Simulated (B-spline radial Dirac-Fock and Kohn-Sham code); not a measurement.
**Electron momentum distribution of Bk⁸²⁺: Compton profiles**

System: the Bk⁸²⁺ ion, configuration 1s2 2s2 2p6 3s2 3p3.

Input file task.json (cfg lists n, l and occupation; rrms is the nuclear radius in fm):

```json
{"items": [{
  "Z": 97,
  "q": 82,
  "cfg": [[1, 0, 2], [2, 0, 2], [2, 1, 6], [3, 0, 2], [3, 1, 3]],
  "A": 247,
  "rrms": 5.8153,
  "do": ["scatter"],
  "s": [0.0, 0.05, 0.1, 0.15, 0.2, 0.25, 0.3, 0.35, 0.4, 0.45, 0.5, 0.6, 0.7, 0.8, 0.9, 1.0, 1.1, 1.2, 1.4, 1.6, 1.8, 2.0, 2.5, 3.0, 3.5, 4.0, 5.0, 6.0],
  "pz": [0, 0.1, 0.2, 0.3, 0.4, 0.5, 0.6, 0.8, 1.0, 1.2, 1.4, 1.6, 1.8, 2.0, 2.5, 3.0, 4.0, 5.0, 7.0, 10.0, 15.0, 20.0, 30.0, 40.0, 60.0, 100.0],
  "hv_scatter": [5000, 8047.8, 17479.3, 20000, 30000, 200000, 500000, 1000000]
}]}
```

Launch: `python xray_run.py task.json out`

Model: the impulse approximation on Dirac-Fock densities. Program: a radial B-spline solver. pz is in atomic units of momentum; subshell profiles are per electron, for a selection of subshells; open shells are spread over both j values by their weights.

| pz | J total | J 2s1/2 | J 2p1/2 | J 2p3/2 | J 3p3/2 |
| --- | --- | --- | --- | --- | --- |
| 0 | 0.3314 | 0.0242 | 0.0116 | 0.0141 | 0.0317 |
| 0.8 | 0.3305 | 0.0242 | 0.0116 | 0.0141 | 0.0317 |
| 1 | 0.3301 | 0.0242 | 0.0116 | 0.0141 | 0.0317 |
| 1.2 | 0.3295 | 0.0241 | 0.0116 | 0.0141 | 0.0317 |
| 1.4 | 0.3288 | 0.0241 | 0.0116 | 0.0141 | 0.0317 |
| 1.6 | 0.3281 | 0.0241 | 0.0116 | 0.0141 | 0.0317 |
| 1.8 | 0.3272 | 0.0240 | 0.0116 | 0.0141 | 0.0317 |
| 2 | 0.3262 | 0.0240 | 0.0116 | 0.0141 | 0.0317 |
| 2.5 | 0.3234 | 0.0238 | 0.0116 | 0.0141 | 0.0317 |
| 3 | 0.3199 | 0.0237 | 0.0116 | 0.0141 | 0.0316 |
| 4 | 0.3114 | 0.0233 | 0.0116 | 0.0141 | 0.0314 |
| 5 | 0.3009 | 0.0228 | 0.0116 | 0.0141 | 0.0309 |
| 7 | 0.2754 | 0.0215 | 0.0115 | 0.0140 | 0.0291 |
| 10 | 0.2316 | 0.0190 | 0.0115 | 0.0138 | 0.0239 |
| 15 | 0.1663 | 0.0141 | 0.0111 | 0.0131 | 0.0124 |
| 20 | 0.1236 | 0.00946 | 0.0103 | 0.0117 | 0.00475 |
| 30 | 0.07654 | 0.00334 | 0.00795 | 0.00789 | 0.00175 |
| 40 | 0.04714 | 0.00111 | 0.00536 | 0.00451 | 0.00156 |
| 60 | 0.01898 | 0.000586 | 0.00205 | 0.00122 | 0.000536 |
| 100 | 0.005165 | 0.000378 | 0.000323 | 0.000106 | 4.46e-05 |

J(0) = 0.3314. The 3s1/2 subshell gives the largest part, 30 %.

Mean momentum ⟨p⟩ by subshell (a.u.): 1s1/2 124, 2s1/2 44.5, 2p1/2 57.2, 2p3/2 44.6, 3s1/2 23.7, 3p1/2 27.9, 3p3/2 24.3.

Values without a named source are computed, but for edge energies of neutral atoms, which are taken from tables.
